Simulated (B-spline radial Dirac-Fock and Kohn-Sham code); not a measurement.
## How the levels of nobelium move as electrons are removed

The computed values come from a radial B-spline solver: Dirac-Fock (average of configuration) total-energy differences with a finite nucleus, the Breit interaction including its frequency dependence, and self-energy and vacuum-polarisation corrections. Each ion is free and in its tabulated ground configuration. The model has no electron correlation.

Reference: No, [Rn] 5f14 7s2, with 3p3/2 5715.8 eV, 5d5/2 154.8 eV, 6s 72.35 eV, 6p1/2 43.76 eV, 6p3/2 26.48 eV, Kα1 (K-L3) 127349.7 eV, Kβ1 (K-M3) 143488.2 eV, Lα1 (L3-M5) 17105.5 eV. Shifts from it, in eV (a dash: the subshell is empty, belongs to an open shell averaged over j, or its hole state is left out as unreliable):

| ion | configuration | 3p3/2 | 5d5/2 | 6s | 6p1/2 | 6p3/2 | Kα1 | Kβ1 | Lα1 |
| --- | --- | --- | --- | --- | --- | --- | --- | --- | --- |
| No⁺ | [Rn] 5f14 7s1 | +7.5 | +7.5 | – | +7.4 | +7.3 | +0.02 | +0.04 | +0.02 |
| No²⁺ | [Rn] 5f14 | +16.0 | +16.0 | +15.7 | +15.8 | +15.5 | +0.09 | +0.13 | +0.04 |
| No³⁺ | [Rn] 5f13 | +34.8 | +33.6 | +31.7 | +31.0 | +29.6 | -0.33 | -0.63 | -0.27 |
| No⁴⁺ | [Rn] 5f12 | +55.3 | +52.6 | +48.8 | +47.2 | +44.6 | -0.80 | -1.47 | -0.60 |
| No⁵⁺ | [Rn] 5f11 | +77.3 | +72.8 | +66.6 | +64.3 | +60.3 | -1.31 | -2.37 | -0.97 |
| No⁶⁺ | [Rn] 5f10 | +100.6 | +93.9 | +85.3 | +82.1 | +76.8 | -1.86 | -3.35 | -1.35 |
| No⁷⁺ | [Rn] 5f9 | +125.3 | +115.9 | +104.6 | +100.6 | +94.0 | -2.45 | -4.38 | -1.75 |
| No⁸⁺ | [Rn] 5f8 | +151.2 | +138.8 | +124.6 | +119.7 | +111.8 | -3.09 | -5.46 | -2.17 |
| No⁹⁺ | [Rn] 5f7 | +178.3 | +162.5 | +145.1 | +139.5 | +130.1 | -3.75 | -6.59 | -2.60 |
| No¹⁰⁺ | [Rn] 5f6 | ? | ? | ? | ? | ? | ? | ? | ? |

Q: Give the missing shifts for No¹⁰⁺.

A: 3p3/2 +206.5, 5d5/2 +186.9, 6s +166.2, 6p1/2 +159.8, 6p3/2 +149.1, Kα1 -4.46, Kβ1 -7.76, Lα1 -3.04 (eV).

Over this range M3 (3p3/2) moves by +206.5 eV and Kα1 by -4.5 eV: a line is a difference of two levels that shift in the same direction.
